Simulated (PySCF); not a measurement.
A PySCF script (with the pyscf-properties extension) for the NMR shieldings of `FC(F)(F)[C@H]1C[CH2][GeH2][O]C1`, C$_{5}$H$_{9}$F$_{3}$GeO, on a GFN2-xTB geometry:

```python
import basis_set_exchange as bse
import numpy as np
from pyscf import gto, dft
from pyscf.prop import nmr

atoms = """
F     2.856980    0.971985    0.635354
C     2.261870    0.025872   -0.109487
F     3.004429   -1.081811    0.035103
F     2.402459    0.411519   -1.387873
C     0.808579   -0.184634    0.277537
C     0.039642    1.130659    0.105810
C    -1.347134    1.063978    0.743860
Ge   -2.334865   -0.458129   -0.064973
O    -1.066325   -1.688016   -0.184577
C     0.225366   -1.319558   -0.579896
H     0.791486   -0.491035    1.329170
H     0.613028    1.943995    0.560603
H    -0.050102    1.345997   -0.963689
H    -1.860332    2.012804    0.599122
H    -1.249380    0.901313    1.818890
H    -3.351734   -1.196537    0.747874
H    -2.844546   -0.155471   -1.460337
H     0.849718   -2.214742   -0.477315
H     0.241058   -1.008939   -1.632638
"""
names = dict.fromkeys(["F", "C", "Ge", "O", "H"], "pcSseg-1")
basis = {el: gto.basis.parse(bse.get_basis(n, elements=[el], fmt="nwchem")) for el, n in names.items()}
mol = gto.M(atom=atoms, basis=basis, charge=0, verbose=0)
mf = dft.RKS(mol, xc="PBE0")
mf.grids.level = 2
mf.grids.alignment = dft.numint.BLKSIZE   # the property module wants whole blocks of grid points
mf.conv_tol = 1e-9
mf.kernel()

calc = nmr.RKS(mf)   # GIAO
C = mf.mo_coeff
Co = C[:, mf.mo_occ > 0]
resp = mf.gen_response(singlet=True, hermi=2)
def vind(x):   # induced exchange potential for any number of trial vectors
    d = np.einsum("pi,xij,qj->xpq", C, 2 * x.reshape(-1, C.shape[1], Co.shape[1]), Co, optimize=True)
    return np.einsum("xpq,pi,qj->xij", resp(d - d.transpose(0, 2, 1)), C, Co, optimize=True).ravel()
mo1, _ = nmr.rhf.solve_mo1(calc, with_cphf=vind)
sigma = calc.kernel(mo1)
for i, s in enumerate(sigma):   # ppm
    print("%2d %-2s %9.2f" % (i, mol.atom_pure_symbol(i), np.trace(s) / 3))
```

Q: Give the expected output.

A: 
```
 0 F     260.00
 1 C      51.21
 2 F     261.25
 3 F     268.58
 4 C     138.03
 5 C     159.70
 6 C     171.40
 7 Ge   1359.97
 8 O     327.67
 9 C     116.40
10 H      29.60
11 H      29.12
12 H      29.91
13 H      30.55
14 H      30.38
15 H      26.85
16 H      26.55
17 H      27.04
18 H      27.79
```

These numbers come from an equivalent density-fitted implementation of the same equations, which agrees with the script to about 0.01 ppm for H and up to a few tenths of a ppm for heavy atoms, so last digits may differ.

Relativistic effects, spin–orbit coupling among them, are left out; they matter for Ge and for the light atoms bonded to it.

Size and cost of the density-fitted run: 239 basis functions, 90 s wall time on 1 thread of an Intel Xeon, shared host; peak memory 1.1 GiB.
